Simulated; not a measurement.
The numbers below are computed, except where a source is named.
Q: Lr+, 102 electrons, occupied as [Rn] 5f14 7s2 (the NIST ground configuration). Level of theory: Dirac Kohn-Sham, Slater X-alpha with alpha = 0.667, spin-unpolarised, spherical densities, finite nucleus; Fermi nuclear charge, rms radius 5.95 fm (estimated from 0.836 A^(1/3) + 0.57 fm) (a radial shooting solver on a logarithmic mesh with Libxc functionals). Some entries of the table are withheld. Estimate them.

orbital,occ.,eigenvalue (hartree),<r> (bohr)
1s1/2,2,-5628.086,0.01144
2s1/2,2,-1099.706,(1)
2p1/2,2,-1067.045,(2)
2p3/2,4,-816.3124,(3)
3s1/2,2,-287.3180,0.1234
3p1/2,2,-271.8188,0.1150
3p3/2,4,-212.3767,0.1361
3d3/2,4,-187.9129,0.1165
3d5/2,6,-176.7623,0.1225
4s1/2,2,(4),(5)
4p1/2,2,-70.57586,0.2621
4p3/2,4,-54.21898,0.3021
4d3/2,4,-42.64962,0.2948
4d5/2,6,-39.79905,0.3061
4f5/2,6,-24.53907,0.2874
4f7/2,8,-23.73319,0.2927
5s1/2,2,-18.41171,0.5357
5p1/2,2,(6),0.5495
5p3/2,4,(7),0.6330
5d3/2,4,-6.39388,0.6867
5d5/2,6,-5.75438,0.7149
6s1/2,2,-2.82660,1.177
6p1/2,2,-1.87852,(8)
6p3/2,4,-1.19947,(9)
5f5/2,6,-0.71950,0.9782
5f7/2,8,-0.62196,1.014
7s1/2,2,-0.39303,3.207

A: 
(1) 2s1/2 <r> (bohr): 0.04707
(2) 2p1/2 <r> (bohr): 0.03734
(3) 2p3/2 <r> (bohr): 0.04919
(4) 4s1/2 eigenvalue (hartree): -77.90633
(5) 4s1/2 <r> (bohr): 0.2658
(6) 5p1/2 eigenvalue (hartree): -15.30738
(7) 5p3/2 eigenvalue (hartree): -10.93451
(8) 6p1/2 <r> (bohr): 1.302
(9) 6p3/2 <r> (bohr): 1.589

The run behind this took 0.15 s on one thread (processor not recorded).
